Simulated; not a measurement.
Series MgMeX: PBE-D4/def2-SVP single points on relaxed structures, gas phase. Core potentials for I, no spin–orbit coupling. Binding counts from free atoms in the multiplicity of their measured ground term, without zero-point energy. The structures are stationary points that may keep the symmetry of their start.

(1) Estimate the order by binding per atom (eV), lowest first.
A. MgMeI (CH3IMg) (singlet)
B. MgMeH (CH4Mg) (singlet)
C. MgMe(OH) (CH4MgO) (singlet)
D. MgMe(vinyl) (C3H6Mg) (singlet)
E. MgMeF (CH3FMg) (singlet)
F. MgMeEt (C3H8Mg) (singlet)
G. MgMe(CCH) (C3H4Mg) (singlet)
H. MgMeCl (CH3ClMg) (singlet)

(1) B (2.95), A (3.10), H (3.29), C (3.47), E (3.52), F (3.67), D (3.79), G (3.98).

In full:

```csv
species,atoms,state,geometry,HOMO (eV),LUMO (eV),gap (eV),binding per atom (eV),point group (within 0.1 Å)
MgMeF (CH3FMg),6,singlet,PBE-D4/def2-TZVP,-6.36,-1.65,4.71,3.52,C3v
MgMeI (CH3IMg),6,singlet,PBE-D4/def2-TZVP,-6.20,-1.74,4.47,3.10,–
MgMeCl (CH3ClMg),6,singlet,r2SCAN-D4/def2-TZVP,-6.39,-1.61,4.78,3.29,–
MgMeH (CH4Mg),6,singlet,PBE-D4/def2-TZVP,-5.59,-0.82,4.77,2.95,C3v
MgMe(OH) (CH4MgO),7,singlet,PBE0-D4/def2-TZVP,-5.96,-1.24,4.71,3.47,C3v
MgMe(NH2) (CH5MgN),8,singlet,B3LYP-D4/def2-TZVP,-4.59,-1.13,3.47,3.31,–
MgMe(CCH) (C3H4Mg),8,singlet,PBE-D4/def2-TZVP,-6.03,-1.02,5.00,3.98,C3v
MgMe(vinyl) (C3H6Mg),10,singlet,PBE-D4/def2-SVP,-5.41,-1.13,4.28,3.79,–
MgMe(SMe) (C2H6MgS),10,singlet,PBE-D4/def2-SVP,-5.04,-1.44,3.61,3.50,–
MgMe(SeMe) (C2H6MgSe),10,singlet,PBE0-D4/def2-SVP,-4.91,-1.41,3.50,3.45,–
MgMeEt (C3H8Mg),12,singlet,PBE-D4/def2-SVP,-4.95,-1.02,3.93,3.67,–
```

The gap (eV) runs from 3.47 (MgMe(NH2)) to 5.00 (MgMe(CCH)).

Timing: 33 of the runs behind this (inputs of 6 to 12 atoms) took 0.4 to 43 s of wall time each (median 1.9 s), on 2 to 4 threads of various AMD EPYC, Arm Neoverse and Intel Xeon processors. Of these: PBE-D4/def2-SVP single point (11 runs, 6 to 12 atoms), 0.4 to 3.2 s each on 2 to 4 threads; PBE0-D4/def2-SVP relaxation (10 atoms), 30 s on 4 threads. Each time covers all that its run computed. The hosts were shared, so the times are rough. The program was a development build.
